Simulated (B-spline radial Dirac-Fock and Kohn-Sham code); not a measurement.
# Neutral einsteinium: differential elastic cross section for positrons at 6.1 keV

Calculated with a B-spline atomic structure program, using relativistic (Dirac) partial waves in the static field of the Dirac-Fock atom, without polarisation or absorption potentials.

```tsv
θ (°)	dσ/dΩ (Å²/sr)
5	10.9
10	1.61
15	0.504
20	0.223
25	0.117
30	0.0683
35	0.0428
40	0.0285
45	0.0199
50	0.0145
55	0.0109
60	0.00847
65	0.00673
70	0.00546
75	0.00451
80	0.00378
85	0.00322
90	0.00278
95	0.00243
100	0.00214
105	0.00191
110	0.00172
115	0.00156
120	0.00143
125	0.00132
130	0.00123
135	0.00115
140	0.00109
145	0.00103
150	0.000989
155	0.000954
160	0.000926
165	0.000905
170	0.000891
175	0.000882
```

The total elastic cross section is 1.39 Å², the first transport cross section 0.0510 Å² and the second, weighted with (3/2) sin²θ, 0.104 Å². The mean deflection is ⟨1 − cos θ⟩ = 0.0369, and 0.71 % of the collisions scatter beyond 90°.
